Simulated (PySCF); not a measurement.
Job file and geometry (Å, from GFN2-xTB) of an NMR shielding run on `InChI=1S/C5H3BrO2/c6-4-2-1-3-5(7)8-4/h1-3H`, PySCF 2.14.0, density-fitted response routines, GIAO PBE0/pcSseg-1 NMR shielding, non-relativistic, gas phase; density fitting, a coarse starting grid and PySCF grid level 2 are the driver's defaults:

```
$ OMP_NUM_THREADS=1 python probes_run.py task.json out

{"job": {"kind": "nmr", "xc": "PBE0", "basis": "pcSseg-1"}, "charge": 0, "multiplicity": 1}
O     -1.570007    -2.253762    -0.068561
C     -0.899993    -1.262040    -0.039730
C     -1.345943     0.111177    -0.025506
C     -0.470075     1.142289     0.007519
C      0.929518     0.896182     0.029412
C      1.317699    -0.398338     0.016142
Br     3.129431    -0.922135     0.041003
O      0.495274    -1.428185    -0.015379
H     -2.413055     0.258470    -0.043461
H     -0.816418     2.164413     0.017499
H      1.648995     1.694601     0.055099
```

Task: What does the program print?

Result: 
```
coarse grid: 51008 points
cycle   1  E = -2915.7419639050  dE =  5.328e-01  |g| = 1.159e+00  |ddm| = 3.504e+00
cycle   2  E = -2914.9679617315  dE =  7.740e-01  |g| = 2.162e+00  |ddm| = 2.882e+00
cycle   3  E = -2915.8801147691  dE = -9.122e-01  |g| = 4.945e-01  |ddm| = 2.577e+00
cycle   4  E = -2915.9210569553  dE = -4.094e-02  |g| = 2.077e-01  |ddm| = 5.063e-01
cycle   5  E = -2915.9281846872  dE = -7.128e-03  |g| = 5.337e-02  |ddm| = 1.601e-01
cycle   6  E = -2915.9285926774  dE = -4.080e-04  |g| = 1.980e-02  |ddm| = 5.094e-02
cycle   7  E = -2915.9286826157  dE = -8.994e-05  |g| = 6.549e-03  |ddm| = 2.339e-02
cycle   8  E = -2915.9286921449  dE = -9.529e-06  |g| = 2.402e-03  |ddm| = 6.909e-03
final grid: 107648 points
cycle   9  E = -2915.9287091289  dE =  2.574e-06  |g| = 4.160e-03  |ddm| = 5.750e-03
cycle  10  E = -2915.9286979624  dE =  1.117e-05  |g| = 8.222e-03  |ddm| = 1.000e-02
cycle  11  E = -2915.9287129460  dE = -1.498e-05  |g| = 9.389e-04  |ddm| = 6.874e-03
cycle  12  E = -2915.9287131222  dE = -1.762e-07  |g| = 9.988e-05  |ddm| = 6.825e-04
cycle  13  E = -2915.9287131243  dE = -2.123e-09  |g| = 2.099e-05  |ddm| = 9.529e-05
cycle  14  E = -2915.9287131244  dE = -8.595e-11  |g| = 1.466e-05  |ddm| = 2.747e-05
converged SCF energy = -2915.9287131244

GIAO shielding tensors (ppm)
atom      isotropic    diamagn.    paramagn.     s11        s22        s33       span
  0 O      -92.689     397.527    -490.216   -332.009   -198.761    252.702    584.712
  1 C       24.222     244.681    -220.459    -81.835     60.740     93.762    175.597
  2 C       68.200     255.664    -187.463    -27.313     79.553    152.360    179.673
  3 C       37.310     252.500    -215.189    -85.343     29.319    167.956    253.299
  4 C       73.331     254.397    -181.066    -25.902     90.381    155.514    181.416
  5 C       18.567     246.619    -228.051    -63.782     45.785     73.700    137.482
  6 Br    1820.669    3120.490   -1299.821   1279.644   1340.382   2841.981   1562.337
  7 O        0.678     400.438    -399.759   -194.184      1.517    194.702    388.886
  8 H       25.475      30.102      -4.627     22.634     25.093     28.698      6.064
  9 H       24.355      29.966      -5.610     22.544     23.626     26.896      4.351
 10 H       25.370      30.552      -5.182     22.146     24.046     29.919      7.774
```

Relativistic effects, spin–orbit coupling among them, are left out; they matter for Br and for the light atoms bonded to it.

Size and cost of the density-fitted run: 175 basis functions, 24 s wall time on 1 thread of an Arm Neoverse V1, shared host; peak memory 0.81 GiB.
